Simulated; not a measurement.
Geometry optimisation, DFT PBE-D3(BJ), scalar-relativistic, plane waves, PAW.

Input:

```yaml
accuracy: low
crystal:
  lattice:
    - [7.580467, 0.0, 0.0]
    - [0.0, 7.580467, 0.0]
    - [0.0, 0.0, 7.580467]
  atoms:
    - { symbol: C, position: [0.0913035, 0.2300808, 0.2618486] }
    - { symbol: O, position: [-0.0793957, 0.184134, 0.3249852] }
    - { symbol: H, position: [0.0931863, 0.1958675, 0.1222627] }
    - { symbol: H, position: [-0.0834145, 0.2137821, 0.4493988] }
    - { symbol: H, position: [0.1183533, 0.3716147, 0.2748286] }
    - { symbol: H, position: [0.1962436, 0.1562281, 0.3286719] }
    - { symbol: C, position: [0.2868832, 0.7049132, 0.9629135] }
    - { symbol: O, position: [0.2195281, 0.5588185, 1.0596357] }
    - { symbol: H, position: [0.3881966, 0.7646592, 1.045523] }
    - { symbol: H, position: [0.1289302, 0.5039257, 0.9878533] }
    - { symbol: H, position: [0.347427, 0.6646898, 0.8378194] }
    - { symbol: H, position: [0.1852844, 0.8042643, 0.9357282] }
    - { symbol: C, position: [0.4749482, 0.9271331, 0.6666834] }
    - { symbol: O, position: [0.6192053, 1.047183, 0.6630139] }
    - { symbol: H, position: [0.5216724, 0.8061028, 0.6048221] }
    - { symbol: H, position: [0.579839, 1.1559579, 0.717715] }
    - { symbol: H, position: [0.4325557, 0.8963912, 0.801553] }
    - { symbol: H, position: [0.3610528, 0.9759061, 0.591977] }
    - { symbol: "N", position: [0.9179915, 0.8284476, 0.3878679] }
    - { symbol: H, position: [0.8814796, 0.7230886, 0.313315] }
    - { symbol: H, position: [1.0505963, 0.8182069, 0.4052703] }
    - { symbol: H, position: [0.8625731, 0.8102143, 0.5086491] }
    - { symbol: "N", position: [0.8949037, 0.5572219, 0.7823184] }
    - { symbol: H, position: [0.9635856, 0.6510399, 0.7154398] }
    - { symbol: H, position: [0.9247316, 0.4400502, 0.7242422] }
    - { symbol: H, position: [0.7652121, 0.5800402, 0.756801] }
    - { symbol: "N", position: [0.620305, 0.5486681, 0.1760899] }
    - { symbol: H, position: [0.592318, 0.6688848, 0.1235883] }
    - { symbol: H, position: [0.7261912, 0.5016934, 0.1084642] }
    - { symbol: H, position: [0.517126, 0.468883, 0.1447821] }
    - { symbol: "N", position: [0.3298193, 0.6284408, 0.4285152] }
    - { symbol: H, position: [0.3759437, 0.6972779, 0.3230365] }
    - { symbol: H, position: [0.4329715, 0.555933, 0.4742753] }
    - { symbol: H, position: [0.2405474, 0.5407484, 0.3802212] }
    - { symbol: "N", position: [0.6351821, 0.9801707, 0.1518535] }
    - { symbol: H, position: [0.5588214, 0.8940061, 0.2206754] }
    - { symbol: H, position: [0.6271658, 0.9432119, 0.0231619] }
    - { symbol: H, position: [0.761727, 0.9571426, 0.1899042] }
basis:
  ecutwfc: 420.0
kpoints:
  mp_grid: { grid: [1, 1, 1] }
hamiltonian:
  xc: pbe
  dispersion: d3bj
scf:
  occupations: { method: fermi_dirac, width: 0.02 }
  lower_state_search: "off"
relax:
  f_tol: 0.3
  max_steps: 15
  adjacent_minimum: "off"
output:
  write_density: true
  write_potential: true
  elf: true
  volumetric_format: npy
```

Run as:

```bash
$ dft run input.yaml --threads 1 --pin off --max-ram 3072MiB --backend cpu --events-out ev --progress --plain --runs-dir out
```

Question: Where does it end, and by what steps?

Answer: The run ended unconverged. Limits of this set-up: coarse k mesh, low accuracy level. After 14 steps the energy has fallen by 2.442 eV; H15 moved furthest, 1.77 Å.

```csv
step,energy less start (eV),largest force component (eV/Å),accepted
0,0.0000,0.736,yes
1,-0.5083,0.455,yes
2,-0.7596,1.374,yes
3,-1.0044,0.909,yes
4,-1.2386,0.945,yes
5,-1.4283,0.830,yes
6,-1.6181,0.543,yes
7,-1.7835,0.703,yes
8,-1.9317,0.713,yes
9,-2.0683,0.800,yes
10,-2.1933,1.115,yes
11,-2.2799,0.761,yes
12,-2.3771,0.370,yes
13,-2.4237,0.532,yes
14,-2.4416,0.626,yes
```

```xyz
38
Lattice="7.5805 0.0000 0.0000 0.0000 7.5805 0.0000 0.0000 0.0000 7.5805" Properties=species:S:1:pos:R:3
C 0.226 1.485 2.261
O -1.111 1.832 2.647
H 0.377 1.857 1.236
H -1.330 1.355 3.473
H 0.968 1.977 2.917
H 0.358 0.389 2.289
C 2.046 5.372 7.009
O 1.637 4.206 7.705
H 3.043 5.657 7.376
H 0.837 3.859 7.206
H 2.108 5.200 5.918
H 1.364 6.227 7.185
C 4.159 7.850 4.538
O 5.396 8.280 5.106
H 4.352 7.465 3.516
H 5.337 8.161 6.109
H 3.709 7.036 5.136
H 3.435 8.686 4.466
N 6.878 6.075 3.431
H 6.113 5.507 3.020
H 7.699 5.473 3.588
H 6.565 6.463 4.328
N 7.077 3.478 6.043
H 7.162 4.113 5.240
H 7.062 2.534 5.646
H 6.130 3.614 6.409
N 4.972 4.254 1.563
H 5.624 4.497 0.804
H 5.390 3.423 2.026
H 4.099 3.950 1.119
N 1.979 4.507 3.240
H 2.780 5.164 3.194
H 2.392 3.641 3.630
H 1.768 4.300 2.250
N 5.113 7.875 0.255
H 4.093 7.934 0.399
H 5.392 6.943 0.614
H 5.501 8.534 0.951
```

Run time: 48 s on 1 thread of Intel(R) Xeon(R) Platinum 8259CL CPU @ 2.50GHz (Skylake/Cascade Lake), on a shared host, peak memory 0.48 GiB.
